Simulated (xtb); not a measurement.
diselenium (Se2), triplet, geometry from GFN2-xTB. Base run: xtb with GFN2-xTB.

The xtb input:
```
$ xtb mol.xyz --gfn 2 --chrg 0 --uhf 2 --json

# file mol.xyz
2

Se    -0.00000000    -0.00000000    -1.08303360
Se     0.00000000     0.00000000     1.08303360
```

Variants of this job, named by their change:

```tsv
change	ΔE vs base (eV)	SCF cycles
base	0.00	7
charge = 1; multiplicity = 4	14.98	8
charge = 0; multiplicity = 7	16.83	8
charge = -1; multiplicity = 2	-7.31	8
charge = 2; multiplicity = 3	34.54	8
charge = 1; multiplicity = 2	13.07	8
charge = 0; multiplicity = 5	5.69	7
charge = 0; multiplicity = 1	-0.07	7
```

All states are at the same geometry, so the differences are vertical. In GFN-xTB differences between charges lack an empirical shift and aren't ionisation energies, and spin states lack spin polarisation.
